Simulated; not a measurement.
Results of a calculation; reference values are marked as such.
Species: Sg3+. Configuration: [Rn] 5f14 6d2 7p1 (not the ground configuration). Level of theory: scalar-relativistic Kohn-Sham, PBE, spin-unpolarised, spherical densities, point nucleus (a radial shooting solver on a logarithmic mesh with Libxc functionals).

X-ray form factor f0, the Fourier transform of the density (f0(0) = 103):

sin(theta)/lambda (1/angstrom)  f0 (electrons)
0.05                                   101.962
0.1                                     99.160
0.15                                    95.251
0.2                                     90.788
0.25                                    86.102
0.3                                     81.396
0.4                                     72.500
0.5                                     64.819
0.6                                     58.445
0.8                                     48.749
1                                       41.780
1.25                                    35.376
1.5                                     30.391
2                                       22.543

Run time: the run behind this needed 0.28 s of wall time on one thread (processor not recorded).
